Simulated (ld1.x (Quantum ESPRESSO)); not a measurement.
**How hard is this titanium (Ti) TM semilocal potential?**

* Element: titanium (Ti)
* Generator: ld1.x (Quantum ESPRESSO) 7.5
* Type: norm-conserving Troullier–Martins (semilocal form)
* Functional: PBEsol
* Relativity: scalar-relativistic
* Frozen core: [Ne]
* Valence charge: 12
* Reference configuration: 3s2 3p6 3d2 4s0 4p0 (charge +2)
* Partial waves: 3p (bound): rc 1.60 bohr; 3d (bound): rc 1.45 bohr; 3s (bound): rc 1.70 bohr
* Local potential: the s channel
* Core correction: Bessel-smoothed model core inside 1.15 bohr

The pseudo-atom Hamiltonian at the reference potential is diagonalised in spherical Bessel functions j_l(qr) that vanish at 20 bohr, with q² up to the cutoff. All-electron valence levels (Ry): 3p -4.0159, 4p -0.8955, 3d -1.4423, 3s -5.7569, 4s -1.2242.

Task: How do the lowest levels (Ry) of each channel move with the cutoff, and are there ghosts?

Result:

| cutoff (Ry) | p #1 | p #2 | d #1 | d #2 | s #1 | s #2 | Σ f·Δε (mRy) |
| --- | --- | --- | --- | --- | --- | --- | --- |
| 8 | -2.8361 | -0.7337 | -0.7312 | -0.3341 | -5.6651 | -1.2338 | 8684.9 |
| 15 | -3.6660 | -0.8439 | -0.8192 | -0.3628 | -5.7409 | -1.3120 | 3377.3 |
| 21 | -3.8860 | -0.8756 | -0.9102 | -0.3890 | -5.7452 | -1.3209 | 1866.9 |
| 35 | -4.0115 | -0.8975 | -1.1245 | -0.4363 | -5.7560 | -1.3216 | 663.8 |
| 50 | -4.0156 | -0.8988 | -1.3392 | -0.4693 | -5.7565 | -1.3223 | 208.8 |
| 70 | -4.0157 | -0.8988 | -1.4283 | -0.4805 | -5.7568 | -1.3223 | 28.9 |
| 90 | -4.0159 | -0.8989 | -1.4415 | -0.4822 | -5.7569 | -1.3224 | 1.8 |
| 120 | -4.0159 | -0.8989 | -1.4422 | -0.4823 | -5.7569 | -1.3224 | 0.2 |
| 400 | -4.0159 | -0.8989 | -1.4423 | -0.4823 | -5.7569 | -1.3224 | 0.0 |

Result: no extra level below or beside the all-electron valence levels (p, d, s tested); the semilocal form is local in each channel, so this says nothing of the separable form that plane-wave codes build from it; 10 mRy is reached at 90 Ry and 1 mRy at 100 Ry.

Its largest configuration-test error is +2831 meV.

Cost: the calculation behind this took 1.1 s on one thread (processor not recorded).
